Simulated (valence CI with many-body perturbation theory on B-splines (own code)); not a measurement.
# Rn⁸¹⁺: calculated level list

Calculated by relativistic CI+MBPT: three valence electrons over a frozen Dirac-Fock core [He], radial functions for each j: 9 s, 9 p, 8 d, 6 f, 3 g, 1 h, with the one-electron correlation potential Σ1 (screened to all orders), the two-electron term Σ2, the three-electron term Σ3, Breit, model QED; selected single and double excitations, second order for the rest, scaled by the run's own slope (own B-spline code, finite nucleus).

No measured spectrum was set against this ion. As an estimate, large intervals hold to a few tenths of a per cent, small ones and those within an open d or f shell to about a per cent.

Levels 1 to 43 of 43, with energies above the lowest level, (2s^2 2p1/2) J=1/2. "Leading %" is the weight of the configuration and term that name the level; weights of strongly mixed levels are sums over their largest components and can fall short, so below about 35 % the name and the second component can differ from the true leading terms, or belong to a minority configuration. In the jj column 3d3/2^4 stands for four electrons in 3d with j = 3/2. Lifetimes count E1, E2, E3, M1 and M2 decay at the calculated energies, and are blank where another channel may lead or the interval is too uncertain; long ones can be off by a factor of two.

```csv
No.,Configuration,Term,J,E (eV),Leading %,g,Lifetime,Leading jj
1,2s2 2p,2P°,1/2,0,100,0.594,,2s^2 2p1/2 (100 %)
2,2s 2p2,4P,1/2,356,47,1.976,25.5 ps,2s 2p1/2^2 (100 %)
3,2s2 2p,2P°,3/2,2949,99,1.283,2.95 ps,2s^2 2p3/2 (99 %)
4,2s 2p2,4P,3/2,3202,89,1.598,1.50 ps,2s 2p1/2 2p3/2 (100 %)
5,2s 2p2,2D,5/2,3245,65,1.283,71.1 ps,2s 2p1/2 2p3/2 (100 %)
6,2s 2p2,2P,1/2,3338,68,1.275,16.9 fs,2s 2p1/2 2p3/2 (100 %)
7,2s 2p2,2D,3/2,3339,60,0.963,18.1 fs,2s 2p1/2 2p3/2 (100 %)
8,2p3,2P°,3/2,3704,49,1.292,24.0 fs,2p1/2^2 2p3/2 (99 %)
9,2s 2p2,4P,5/2,6168,65,1.406,75.6 fs,2s 2p3/2^2 (100 %)
10,2s 2p2,2S,1/2,6303,68,1.911,21.8 fs,2s 2p3/2^2 (100 %)
11,2s 2p2,2P,3/2,6304,58,1.154,11.5 fs,2s 2p3/2^2 (100 %)
12,2p3,4S°,3/2,6590,56,1.421,11.8 fs,2p1/2 2p3/2^2 (100 %)
13,2p3,2D°,5/2,6612,100,1.146,12.2 fs,2p1/2 2p3/2^2 (100 %)
14,2p3,2P°,1/2,6685,100,0.594,11.2 fs,2p1/2 2p3/2^2 (100 %)
15,2p3,2P°,3/2,9592,51,1.276,7.86 fs,2p3/2^3 (100 %)
16,2s2 3s,2S,1/2,15242,98,1.972,1.56 fs,2s^2 3s (98 %)
17,2s2 3p,2P°,1/2,15357,97,0.646,41.4 fs,2s^2 3p1/2 (97 %)
18,2s 2p 3s,4P°,1/2,15481,85,2.343,1.74 fs,2s 2p1/2 3s (99 %)
19,2s 2p 3s,4P°,3/2,15513,57,1.507,1.58 fs,2s 2p1/2 3s (100 %)
20,2s 2p 3s,2P°,1/2,15554,95,0.659,1.93 fs,2s 2p1/2 3s (99 %)
21,2s 2p 3p,4D,1/2,15577,72,0.246,2.44 fs,2s 2p1/2 3p1/2 (100 %)
22,2s 2p 3p,4D,3/2,15609,38,1.062,989 as,2s 2p1/2 3p1/2 (100 %)
23,2s 2p 3p,4P,1/2,15671,44,1.878,1.77 fs,2s 2p1/2 3p1/2 (99 %)
24,2p2 3s,4P,1/2,15901,44,1.974,1.96 fs,2p1/2^2 3s (98 %)
25,2p2 3p,2P°,1/2,15990,47,0.635,618 as,2p1/2^2 3p1/2 (98 %)
26,2s2 3p,2P°,3/2,16227,98,1.312,33.3 fs,2s^2 3p3/2 (98 %)
27,2s2 3d,2D,3/2,16296,98,0.778,285 as,2s^2 3d3/2 (98 %)
28,2s 2p 3p,4P,3/2,16465,31,1.378,3.29 fs,2s 2p1/2 3p3/2 (100 %)
29,2s 2p 3p,4D,5/2,16495,33,1.274,1.71 fs,2s 2p1/2 3p3/2 (81 %)
30,2s 2p 3p,2D,3/2,16506,42,1.233,1.50 fs,2s 2p1/2 3p3/2 (100 %)
31,2s 2p 3p,2P,1/2,16510,45,1.336,924 as,2s 2p1/2 3p3/2 (100 %)
32,2s 2p 3d,4F°,3/2,16520,68,0.575,1.09 fs,2s 2p1/2 3d3/2 (100 %)
33,2s2 3d,2D,5/2,16523,79,1.203,409 as,2s^2 3d5/2 (79 %)
34,2s 2p 3d,4F°,5/2,16556,38,0.982,1.83 fs,2s 2p1/2 3d3/2 (100 %)
35,2s 2p 3d,2P°,3/2,16575,30,1.123,244 as,2s 2p1/2 3d3/2 (100 %)
36,2s 2p 3d,4D°,1/2,16580,52,0.445,235 as,2s 2p1/2 3d3/2 (100 %)
37,2s 2p 3d,4P°,5/2,16752,32,1.289,334 as,2s 2p1/2 3d5/2 (100 %)
38,2s 2p 3d,2F°,7/2,16785,42,1.207,339 as,2s 2p1/2 3d5/2 (100 %)
39,2s 2p 3d,2P°,3/2,16799,38,1.136,351 as,2s 2p1/2 3d5/2 (94 %)
40,2s 2p 3d,2F°,5/2,16799,44,1.075,338 as,2s 2p1/2 3d5/2 (100 %)
41,2p2 3p,2P°,3/2,16881,34,1.306,1.21 fs,2p1/2^2 3p3/2 (93 %)
42,2p2 3d,2D,3/2,16930,43,0.776,1.77 fs,2p1/2^2 3d3/2 (98 %)
43,2p2 3d,2D,5/2,17163,37,1.181,342 as,2p1/2^2 3d5/2 (98 %)
```

The ionisation energy to 2s2 1S_0 of the next ion comes out as 26822 eV (NIST: 26830 ± 160 eV (theoretical)). All 43 levels together are meant to be complete up to 17170 eV.

Timing: the calculation behind this took 7.6 s on one thread of Intel Xeon 6975P-C (Granite Rapids). The host was shared with other jobs, which can slow a run.
